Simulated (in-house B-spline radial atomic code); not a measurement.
Orbital energies and mean radii along the 16-electron series, configuration [Ne] 3s2 3p4. The effective charge is n√(-2ε), a non-relativistic measure. Computed with a B-spline radial code for spherical atoms: non-relativistic Hartree-Fock, average of the configuration, point nuclei.

For ions that NIST doesn't list, the configuration is carried over from the isoelectronic series.

This level leaves out relativity, spin-orbit splitting included, which matters for heavy ions.

| ion | Z | energy of 3p (Eh) | mean radius of 3p (bohr) | energy of 2s (Eh) | mean radius of 2s (bohr) | effective charge of 3p |
| --- | --- | --- | --- | --- | --- | --- |
| Fm84+ | 100 | -434.61 | 0.13658 | -1062.6 | 0.062267 | 88.448 |
| Md85+ | 101 | -444.51 | 0.1351 | -1085.77 | 0.061627 | 89.449 |
| No86+ | 102 | ? | ? | ? | ? | ? |
| Lr87+ | 103 | -464.63 | 0.13224 | -1132.88 | 0.060387 | 91.451 |
| Rf88+ | 104 | -474.86 | 0.13086 | -1156.8 | 0.059786 | 92.453 |
| Db89+ | 105 | ? | ? | ? | ? | ? |
| Sg90+ | 106 | -495.65 | 0.12817 | -1205.4 | 0.058618 | 94.455 |
| Bh91+ | 107 | -506.22 | 0.12687 | -1230.08 | 0.058051 | 95.456 |
| Hs92+ | 108 | -516.89 | 0.12559 | -1255.01 | 0.057495 | 96.457 |
| Mt93+ | 109 | -527.68 | 0.12434 | -1280.18 | 0.056949 | 97.458 |
| Ds94+ | 110 | -538.57 | 0.12312 | -1305.61 | 0.056414 | 98.46 |
| Rg95+ | 111 | -549.58 | 0.12191 | -1331.29 | 0.055889 | 99.461 |
| Cn96+ | 112 | -560.7 | 0.12073 | -1357.21 | 0.055373 | 100.46 |
| Fl98+ | 114 | -583.27 | 0.11844 | -1409.81 | 0.05437 | 102.46 |
| Mc99+ | 115 | ? | ? | ? | ? | ? |
| Lv100+ | 116 | -606.28 | 0.11624 | -1463.42 | 0.053402 | 104.47 |
| Ts101+ | 117 | -617.96 | 0.11517 | -1490.59 | 0.052931 | 105.47 |
| Og102+ | 118 | -629.74 | 0.11412 | -1518.02 | 0.052469 | 106.47 |

(1) Fill in the row of No86+.

(2) Fill in the row of Db89+.

(3) Fill in the row of Mc99+.

(4) How does the screening of 3p change?

## Answers

(1) energy of 3p (Eh): -454.51; mean radius of 3p (bohr): 0.13366; energy of 2s (Eh): -1109.2; mean radius of 2s (bohr): 0.061001; effective charge of 3p: 90.45.

(2) energy of 3p (Eh): -485.2; mean radius of 3p (bohr): 0.1295; energy of 2s (Eh): -1180.98; mean radius of 2s (bohr): 0.059196; effective charge of 3p: 93.454.

(3) energy of 3p (Eh): -594.72; mean radius of 3p (bohr): 0.11733; energy of 2s (Eh): -1436.49; mean radius of 2s (bohr): 0.053882; effective charge of 3p: 103.46.

(4) Z less the effective charge goes from 11.55 at Z = 100 to 11.53 at Z = 118.

Timing: 18 timed runs behind this took 0.02 to 0.04 s of wall time each (median 0.04 s), on one thread (processor not recorded).
